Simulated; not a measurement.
H2OSi, SMILES `O[SiH]` (charge 0, multiplicity 1).

Cartesian coordinates (Å):
```xyz
4

O     -0.9013     0.3491    -0.0095
Si     0.6814     0.8246    -0.0070
H     -1.1026    -0.5895     0.0019
H      1.3226    -0.5842     0.0146
```
Charge 0, multiplicity 1.

Frozen-core energies in cc-pVDZ from the program at a geometry from PBE0-D3(BJ)/def2-TZVP; the HF reference has <S^2> = 0.00 and the T1 diagnostic is 0.018.

```csv
level,energy (Ha)
HF,-364.94500
MP2,-365.21891
CCSD,-365.24283
CCSD(T),-365.24988
```

Problem. Estimate the energies of CCSDT, CCSDT(Q) and CCSDTQ, and give each level's difference from CCSDTQ.

Solution. 
| level | energy (Ha) | difference from CCSDTQ (mHa) |
|---|---|---|
| MP2 | -365.21891 | 32.35 |
| CCSD | -365.24283 | 8.42 |
| CCSD(T) | -365.24988 | 1.38 |
| CCSDT | -365.25050 | 0.75 |
| CCSDT(Q) | -365.25134 | -0.08 |
| CCSDTQ | -365.25125 | 0.00 |
